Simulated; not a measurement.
All-electron atom: Sg V in [Xe] 4f14 5d10 5f14 6p6 6d2 6f2 (not the ground configuration).

Calculated with a radial shooting solver on a logarithmic mesh with Libxc functionals: scalar-relativistic Kohn-Sham, r2SCAN, spin-polarised, spherical densities, finite nucleus; open shells are filled with parallel spins first (spin-orbit coupling, left out, can overturn this in heavy ions); meta-GGA in the generalised Kohn-Sham scheme; Fermi nuclear charge, rms radius 5.97 fm (estimated from 0.836 A^(1/3) + 0.57 fm).

Energy parts (hartree):
total: -40447.3838
kinetic: 51244.2257
electron-nucleus: -105528.4951
Hartree: 14448.4320
exchange-correlation: -611.5464

Orbitals (lengths in bohr, moments of r in powers of bohr; <r^-3> diverges for s and p1/2; r(max) is where P^2 peaks):
| orbital | occ. | eigenvalue (hartree) | <1/r> | <r^-3> | <r> | r(max) |
|---|---|---|---|---|---|---|
| 1s up | 1 | -6097.943 | 163.2 | - | 0.01087 | 0.006074 |
| 1s down | 1 | -6097.943 | 163.2 | - | 0.01087 | 0.006074 |
| 2s up | 1 | -1212.087 | 38.59 | - | 0.04557 | 0.03812 |
| 2s down | 1 | -1212.083 | 38.59 | - | 0.04557 | 0.03812 |
| 2p up | 3 | -945.1193 | 29.10 | 89280 | 0.04465 | 0.03432 |
| 2p down | 3 | -945.1156 | 29.10 | 89280 | 0.04465 | 0.03432 |
| 3s up | 1 | -321.8445 | 13.95 | - | 0.1183 | 0.1093 |
| 3s down | 1 | -321.8430 | 13.95 | - | 0.1183 | 0.1093 |
| 3p up | 3 | -249.7857 | 11.36 | 22980 | 0.1262 | 0.1160 |
| 3p down | 3 | -249.7839 | 11.36 | 22980 | 0.1262 | 0.1160 |
| 3d up | 5 | -200.6177 | 10.31 | 2178 | 0.1160 | 0.09581 |
| 3d down | 5 | -200.6145 | 10.31 | 2178 | 0.1160 | 0.09582 |
| 4s up | 1 | -90.75678 | 6.107 | - | 0.2529 | 0.2424 |
| 4s down | 1 | -90.75383 | 6.107 | - | 0.2529 | 0.2424 |
| 4p up | 3 | -67.32543 | 5.124 | 6508 | 0.2792 | 0.2664 |
| 4p down | 3 | -67.32347 | 5.124 | 6507 | 0.2792 | 0.2664 |
| 4d up | 5 | -48.49896 | 4.601 | 577.4 | 0.2884 | 0.2690 |
| 4d down | 5 | -48.49610 | 4.601 | 577.4 | 0.2884 | 0.2690 |
| 4f up | 7 | -30.24769 | 4.249 | 134.4 | 0.2762 | 0.2286 |
| 4f down | 7 | -30.24415 | 4.249 | 134.4 | 0.2762 | 0.2286 |
| 5s up | 1 | -23.73561 | 2.846 | - | 0.5077 | 0.4888 |
| 5s down | 1 | -23.72504 | 2.846 | - | 0.5077 | 0.4888 |
| 5p up | 3 | -16.13648 | 2.382 | 1744 | 0.5799 | 0.5521 |
| 5p down | 3 | -16.12763 | 2.381 | 1743 | 0.5800 | 0.5522 |
| 5d up | 5 | -9.46499 | 2.025 | 134.4 | 0.6601 | 0.6100 |
| 5d down | 5 | -9.45769 | 2.024 | 134.3 | 0.6601 | 0.6101 |
| 5f up | 7 | -3.29844 | 1.553 | 20.57 | 0.8381 | 0.6986 |
| 5f down | 7 | -3.28168 | 1.560 | 20.75 | 0.8328 | 0.6983 |
| 6s up | 0 | -5.50324 | 1.264 | - | 1.067 | 0.9947 |
| 6s down | 0 | -5.47477 | 1.273 | - | 1.060 | 0.9922 |
| 6p up | 3 | -3.54030 | 0.9965 | 326.7 | 1.305 | 1.195 |
| 6p down | 3 | -3.47410 | 1.010 | 338.5 | 1.291 | 1.188 |
| 6d up | 2 | -1.88713 | 0.7354 | 17.52 | 1.728 | 1.525 |
| 6d down | 0 | -1.77128 | 0.7515 | 18.66 | 1.699 | 1.502 |
| 6f up | 2 | -0.78882 | 0.4062 | 1.233 | 3.047 | 2.672 |
| 7p up | 0 | -1.22174 | 0.4439 | 67.91 | 2.861 | 2.694 |
| 7d up | 0 | -0.78907 | 0.3346 | 3.977 | 3.806 | 3.639 |
| 7f up | 0 | -0.43272 | 0.2322 | 0.5539 | 5.792 | 5.846 |

The highest occupied level is 6f up at -21.465 eV. The configuration is held as typed, so some empty levels lie below it. The electron density at the nucleus is 2.339e+07 e/bohr^3 (large components only). The spin density at the nucleus is 4.14 e/bohr^3 (1s 0.51, 2s -7.78, 3s 1.73, 4s 10.66, 5s -0.98).

The calculation behind this took 0.35 s (wall time) on one thread (processor not recorded).
